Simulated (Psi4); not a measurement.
F₄Ti, charge -1, doublet, at a GFN2-xTB geometry (such geometries of metal compounds can be far from the true shape) (the multiplicity is a formal guess) (a gas-phase anion, which may not be bound at this level).

Input for Psi4:
```
memory 2 GB

molecule {
-1 2
Ti   -0.00000000   -0.00000000   -0.00000000
F     1.24118707    0.52094629   -1.19108730
F     1.05052930   -0.83865025    1.19317781
F    -1.25479205   -0.63428937   -1.11972909
F    -1.03692432    0.95199333    1.11763858
}

set {
  basis sto-3g
  reference uks
}

energy('pbe')
print_variables()
```

Question: Estimate the <S^2> that PBE/STO-3G in Psi4 1.11 returns for this input.

Answer: 0.752

Question: Estimate the nuclear repulsion energy that PBE/STO-3G returns for this input.

Answer: 321.6936 Eh

A gas-phase anion may not be bound at this level; its electronic values, such as <S^2>, then depend on the basis.

The <S^2> belongs to the state on which the SCF converged, which isn't shown to be the lowest. The nuclear repulsion energy depends only on the nuclear charges and the geometry, not on the functional, basis or SCF state.
